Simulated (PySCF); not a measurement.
# `C=C[C@@H]1[C@@]2(C[C@H]2Br)[C@]1(F)Br`, C7H7Br2F

Cartesian coordinates in Å; atom numbers follow the order of the lines, from 1:
```xyz
17

C     2.398   -0.561   -1.547
C     1.151   -0.231   -1.257
C     0.759    0.425    0.002
C    -0.584    0.146    0.616
C    -1.137   -0.414    1.875
C    -1.602   -0.918    0.534
Br   -3.387   -0.487   -0.063
C    -0.343    1.470    0.032
F    -0.180    2.525    0.865
Br   -1.233    2.037   -1.584
H     2.653   -1.036   -2.477
H     3.211   -0.365   -0.867
H     0.347   -0.435   -1.952
H     1.576    0.613    0.692
H    -1.812    0.205    2.450
H    -0.511   -1.059    2.475
H    -1.313   -1.904    0.196
```

The calculation used GIAO wB97X-D/pcSseg-1 magnetisability, rotational g tensor and spin-rotation constants, non-relativistic, gas phase in PySCF. Geometry: GFN2-xTB.

The calculation is non-relativistic, which matters for the atoms heavier than Zn.

(1) Give the nuclear spin-rotation constants along the inertial axes (H = +C I·J) beside the isotropic shieldings.

## Answers

(1) Rotational constants 0.8286, 0.4977, 0.4112 GHz. A star marks the isotopologue with that one atom substituted, in its own axes.
| atom | isotope | Caa (kHz) | Cbb (kHz) | Ccc (kHz) | mean (kHz) | σ (ppm) |
| --- | --- | --- | --- | --- | --- | --- |
| Br7 | 79Br | 1.188 | 0.513 | 0.687 | 0.796 | 2220.6 |
| F9 | 19F | 1.121 | 0.265 | 0.288 | 0.558 | 321.2 |
| Br10 | 79Br | 2.306 | 0.439 | 0.482 | 1.075 | 2067.9 |
| H11 | 1H | -0.080 | -0.056 | 0.034 | -0.034 | 26.2 |
| H12 | 1H | -0.038 | -0.030 | -0.008 | -0.025 | 26.2 |
| H13 | 1H | -0.043 | -0.030 | -0.004 | -0.026 | 26.0 |
| H14 | 1H | -0.056 | -0.033 | -0.024 | -0.038 | 29.4 |
| H15 | 1H | -0.070 | -0.047 | -0.010 | -0.042 | 30.2 |
| H16 | 1H | -0.092 | 0.005 | -0.043 | -0.043 | 30.3 |
| H17 | 1H | -0.084 | -0.029 | -0.007 | -0.040 | 28.5 |
| C1 | 13C* | 0.207 | 0.103 | 0.188 | 0.166 | 60.3 |
| C2 | 13C* | 0.229 | 0.115 | 0.203 | 0.182 | 42.7 |
| C3 | 13C* | 0.184 | 0.092 | 0.049 | 0.108 | 146.1 |
| C4 | 13C* | 0.216 | 0.063 | 0.042 | 0.107 | 154.1 |
| C5 | 13C* | 0.117 | 0.062 | 0.069 | 0.083 | 166.4 |
| C6 | 13C* | 0.139 | 0.058 | 0.095 | 0.097 | 147.9 |
| C8 | 13C* | 0.251 | 0.165 | 0.087 | 0.168 | 74.3 |

For the geometry as given, no vibrational averaging.

Cost: the PySCF run behind this (17 atoms in its input) took 4.3 min on one thread of AMD EPYC, with a peak memory of 1.5 GiB. The host was shared, so the time is rough.
